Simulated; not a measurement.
Input (B3LYP-D3(BJ)/def2-TZVP):

Input:
```yaml
crystal:
  periodic: [false, false, false]
  atoms:
    - {symbol: O, position_ang: [-1.05752451, -0.01592736, -0.05367498]}
    - {symbol: H, position_ang: [-1.26037887, 0.85551842, 0.34715648]}
    - {symbol: H, position_ang: [-1.15319404, -0.67761238, 0.66373553]}
    - {symbol: O, position_ang: [1.05733295, -0.02561551, 0.05369969]}
    - {symbol: H, position_ang: [1.26821314, 0.84344485, -0.34816737]}
    - {symbol: H, position_ang: [1.14689228, -0.68900791, -0.66292238]}
basis:
  gaussian:
    orbitals: def2-TZVP
hamiltonian:
  xc: b3lyp
  dispersion: d3bj
total_charge: 1
magnetization: {spin_polarized: true, initial_magnetization: 1}
phonons: {temperatures: {t_min: 298.15, t_max: 298.15, t_step: 100}}
```

Output:

```
Functional definition: B3LYP
integrals: 0.01 GiB planned
478 factors; their error is unknown
mean field: 0.21 GiB planned
mean field evaluation 1: about -4137.8437 eV, gradient 6.6e1 eV
mean field evaluation 2: about -4125.0095 eV, gradient 8.7e1 eV
mean field evaluation 4: about -4150.9754 eV, gradient 5.3e-1 eV
mean field evaluation 8: about -4150.9741 eV, gradient 3.0e-1 eV
mean field evaluation 16: about -4150.9743 eV, gradient 5.2e-5 eV
mean field -4150.97429158 eV, -152.5454915842 hartree, gradient 5.2e-5 eV, S^2 0.755487; 0 other end points of the search recorded, 0 dependent functions left out
the calculation of the forces begins
reference -4150.97445635 eV, -152.5454976392 hartree; 10, 9 occupied and 76, 77 virtual orbitals, 478 factors
these checks for a lower state are left out or cut short: stability, starts, cluster_reference, orbital_swaps, neighbouring_geometries, increment
integrals: 0.01 GiB planned
478 factors; their error is unknown
mean field: 0.21 GiB planned
mean field -4150.97425129 eV, -152.5454901036 hartree, gradient 1.3e-6 eV, S^2 0.755478; 0 other end points of the search recorded, 0 dependent functions left out
the calculation of the forces begins
reference -4150.97441606 eV, -152.5454961587 hartree; 10, 9 occupied and 76, 77 virtual orbitals, 478 factors
these checks for a lower state are left out or cut short: stability, starts, cluster_reference, orbital_swaps, neighbouring_geometries, increment
integrals: 0.01 GiB planned
478 factors; their error is unknown
mean field: 0.21 GiB planned
mean field -4150.97427218 eV, -152.5454908713 hartree, gradient 1.3e-6 eV, S^2 0.755497; 0 other end points of the search recorded, 0 dependent functions left out
the calculation of the forces begins
reference -4150.97443694 eV, -152.5454969262 hartree; 10, 9 occupied and 76, 77 virtual orbitals, 478 factors
these checks for a lower state are left out or cut short: stability, starts, cluster_reference, orbital_swaps, neighbouring_geometries, increment
integrals: 0.01 GiB planned
478 factors; their error is unknown
mean field: 0.21 GiB planned
mean field evaluation 32: about -4150.9761 eV, gradient 3.2e-1 eV
mean field -4150.97410326 eV, -152.5454846634 hartree, gradient 1.2e-6 eV, S^2 0.755487; 0 other end points of the search recorded, 0 dependent functions left out
the calculation of the forces begins
reference -4150.97426800 eV, -152.5454907177 hartree; 10, 9 occupied and 76, 77 virtual orbitals, 478 factors
these checks for a lower state are left out or cut short: stability, starts, cluster_reference, orbital_swaps, neighbouring_geometries, increment
integrals: 0.01 GiB planned
478 factors; their error is unknown
mean field: 0.21 GiB planned
mean field -4150.97410772 eV, -152.5454848272 hartree, gradient 1.3e-6 eV, S^2 0.755488; 0 other end points of the search recorded, 0 dependent functions left out
the calculation of the forces begins
reference -4150.97427250 eV, -152.5454908829 hartree; 10, 9 occupied and 76, 77 virtual orbitals, 478 factors
these checks for a lower state are left out or cut short: stability, starts, cluster_reference, orbital_swaps, neighbouring_geometries, increment
integrals: 0.01 GiB planned
478 factors; their error is unknown
mean field: 0.21 GiB planned
mean field -4150.97417636 eV, -152.5454873499 hartree, gradient 3.0e-6 eV, S^2 0.755482; 0 other end points of the search recorded, 0 dependent functions left out
the calculation of the forces begins
reference -4150.97434100 eV, -152.5454934004 hartree; 10, 9 occupied and 76, 77 virtual orbitals, 478 factors
these checks for a lower state are left out or cut short: stability, starts, cluster_reference, orbital_swaps, neighbouring_geometries, increment
integrals: 0.01 GiB planned
478 factors; their error is unknown
mean field: 0.21 GiB planned
mean field -4150.97416815 eV, -152.5454870480 hartree, gradient 2.4e-6 eV, S^2 0.755493; 0 other end points of the search recorded, 0 dependent functions left out
the calculation of the forces begins
reference -4150.97433303 eV, -152.5454931074 hartree; 10, 9 occupied and 76, 77 virtual orbitals, 478 factors
these checks for a lower state are left out or cut short: stability, starts, cluster_reference, orbital_swaps, neighbouring_geometries, increment
integrals: 0.01 GiB planned
478 factors; their error is unknown
mean field: 0.21 GiB planned
mean field evaluation 64: about -4150.9743 eV, gradient 5.1e-3 eV
mean field -4150.97426747 eV, -152.5454906982 hartree, gradient 1.3e-6 eV, S^2 0.755487; 0 other end points of the search recorded, 0 dependent functions left out
the calculation of the forces begins
reference -4150.97443221 eV, -152.5454967523 hartree; 10, 9 occupied and 76, 77 virtual orbitals, 478 factors
these checks for a lower state are left out or cut short: stability, starts, cluster_reference, orbital_swaps, neighbouring_geometries, increment
integrals: 0.01 GiB planned
478 factors; their error is unknown
mean field: 0.21 GiB planned
mean field -4150.97429536 eV, -152.5454917231 hartree, gradient 1.2e-6 eV, S^2 0.755487; 0 other end points of the search recorded, 0 dependent functions left out
the calculation of the forces begins
reference -4150.97446015 eV, -152.5454977790 hartree; 10, 9 occupied and 76, 77 virtual orbitals, 478 factors
these checks for a lower state are left out or cut short: stability, starts, cluster_reference, orbital_swaps, neighbouring_geometries, increment
integrals: 0.01 GiB planned
478 factors; their error is unknown
mean field: 0.21 GiB planned
mean field -4150.97417652 eV, -152.5454873559 hartree, gradient 2.9e-6 eV, S^2 0.755491; 0 other end points of the search recorded, 0 dependent functions left out
the calculation of the forces begins
reference -4150.97434136 eV, -152.5454934136 hartree; 10, 9 occupied and 76, 77 virtual orbitals, 478 factors
these checks for a lower state are left out or cut short: stability, starts, cluster_reference, orbital_swaps, neighbouring_geometries, increment
integrals: 0.01 GiB planned
478 factors; their error is unknown
mean field: 0.21 GiB planned
mean field -4150.97416670 eV, -152.5454869949 hartree, gradient 3.0e-6 eV, S^2 0.755484; 0 other end points of the search recorded, 0 dependent functions left out
the calculation of the forces begins
reference -4150.97433139 eV, -152.5454930471 hartree; 10, 9 occupied and 76, 77 virtual orbitals, 478 factors
these checks for a lower state are left out or cut short: stability, starts, cluster_reference, orbital_swaps, neighbouring_geometries, increment
integrals: 0.01 GiB planned
478 factors; their error is unknown
mean field: 0.21 GiB planned
mean field -4150.97426289 eV, -152.5454905299 hartree, gradient 1.3e-6 eV, S^2 0.755489; 0 other end points of the search recorded, 0 dependent functions left out
the calculation of the forces begins
reference -4150.97442771 eV, -152.5454965868 hartree; 10, 9 occupied and 76, 77 virtual orbitals, 478 factors
these checks for a lower state are left out or cut short: stability, starts, cluster_reference, orbital_swaps, neighbouring_geometries, increment
integrals: 0.01 GiB planned
478 factors; their error is unknown
mean field: 0.21 GiB planned
mean field evaluation 96: about -4150.9765 eV, gradient 1.5e-4 eV
mean field -4150.97425762 eV, -152.5454903363 hartree, gradient 1.3e-6 eV, S^2 0.755486; 0 other end points of the search recorded, 0 dependent functions left out
the calculation of the forces begins
reference -4150.97442234 eV, -152.5454963894 hartree; 10, 9 occupied and 76, 77 virtual orbitals, 478 factors
these checks for a lower state are left out or cut short: stability, starts, cluster_reference, orbital_swaps, neighbouring_geometries, increment
integrals: 0.01 GiB planned
478 factors; their error is unknown
mean field: 0.21 GiB planned
mean field -4150.97427266 eV, -152.5454908889 hartree, gradient 1.3e-6 eV, S^2 0.755488; 0 other end points of the search recorded, 0 dependent functions left out
the calculation of the forces begins
reference -4150.97443741 eV, -152.5454969432 hartree; 10, 9 occupied and 76, 77 virtual orbitals, 478 factors
these checks for a lower state are left out or cut short: stability, starts, cluster_reference, orbital_swaps, neighbouring_geometries, increment
integrals: 0.01 GiB planned
478 factors; their error is unknown
mean field: 0.21 GiB planned
mean field -4150.97429797 eV, -152.5454918191 hartree, gradient 1.3e-6 eV, S^2 0.755487; 0 other end points of the search recorded, 0 dependent functions left out
the calculation of the forces begins
reference -4150.97446276 eV, -152.5454978748 hartree; 10, 9 occupied and 76, 77 virtual orbitals, 478 factors
these checks for a lower state are left out or cut short: stability, starts, cluster_reference, orbital_swaps, neighbouring_geometries, increment
integrals: 0.01 GiB planned
478 factors; their error is unknown
mean field: 0.21 GiB planned
mean field -4150.97421229 eV, -152.5454886703 hartree, gradient 1.3e-6 eV, S^2 0.755485; 0 other end points of the search recorded, 0 dependent functions left out
the calculation of the forces begins
reference -4150.97437700 eV, -152.5454947232 hartree; 10, 9 occupied and 76, 77 virtual orbitals, 478 factors
these checks for a lower state are left out or cut short: stability, starts, cluster_reference, orbital_swaps, neighbouring_geometries, increment
integrals: 0.01 GiB planned
478 factors; their error is unknown
mean field: 0.21 GiB planned
mean field evaluation 128: about -4150.9742 eV, gradient 1.1e-6 eV
mean field -4150.97421733 eV, -152.5454888554 hartree, gradient 1.3e-6 eV, S^2 0.755490; 0 other end points of the search recorded, 0 dependent functions left out
the calculation of the forces begins
reference -4150.97438215 eV, -152.5454949124 hartree; 10, 9 occupied and 76, 77 virtual orbitals, 478 factors
these checks for a lower state are left out or cut short: stability, starts, cluster_reference, orbital_swaps, neighbouring_geometries, increment
integrals: 0.01 GiB planned
478 factors; their error is unknown
mean field: 0.21 GiB planned
mean field -4150.97421716 eV, -152.5454888491 hartree, gradient 1.3e-6 eV, S^2 0.755490; 0 other end points of the search recorded, 0 dependent functions left out
the calculation of the forces begins
reference -4150.97438200 eV, -152.5454949069 hartree; 10, 9 occupied and 76, 77 virtual orbitals, 478 factors
these checks for a lower state are left out or cut short: stability, starts, cluster_reference, orbital_swaps, neighbouring_geometries, increment
integrals: 0.01 GiB planned
478 factors; their error is unknown
mean field: 0.21 GiB planned
mean field -4150.97420838 eV, -152.5454885264 hartree, gradient 3.0e-6 eV, S^2 0.755485; 0 other end points of the search recorded, 0 dependent functions left out
the calculation of the forces begins
reference -4150.97437307 eV, -152.5454945787 hartree; 10, 9 occupied and 76, 77 virtual orbitals, 478 factors
Total energy: -4151.04511892 eV, -152.5480944410 hartree
Atom 0 at    -1.057525    -0.015927    -0.053675 Å, force     0.000931    -0.000579     0.000653 eV/Å
Atom 1 at    -1.260379     0.855518     0.347156 Å, force    -0.000194     0.000044    -0.000197 eV/Å
Atom 2 at    -1.153194    -0.677612     0.663736 Å, force    -0.000115     0.000532    -0.000217 eV/Å
Atom 3 at     1.057333    -0.025616     0.053700 Å, force    -0.000936    -0.000571    -0.000652 eV/Å
Atom 4 at     1.268213     0.843445    -0.348167 Å, force     0.000195     0.000042     0.000197 eV/Å
Atom 5 at     1.146892    -0.689008    -0.662922 Å, force     0.000120     0.000531     0.000216 eV/Å
Dipole moment:     0.000713     0.154677    -0.000092 e Å
Vibrations: 74.27 384.99 578.99 585.86 592.54 775.27 1560.06 1583.20 3557.65 3610.04 3678.34 3679.58 cm⁻¹, zero-point energy 1.280806 eV
```

It need not be the lowest isomer of its formula.
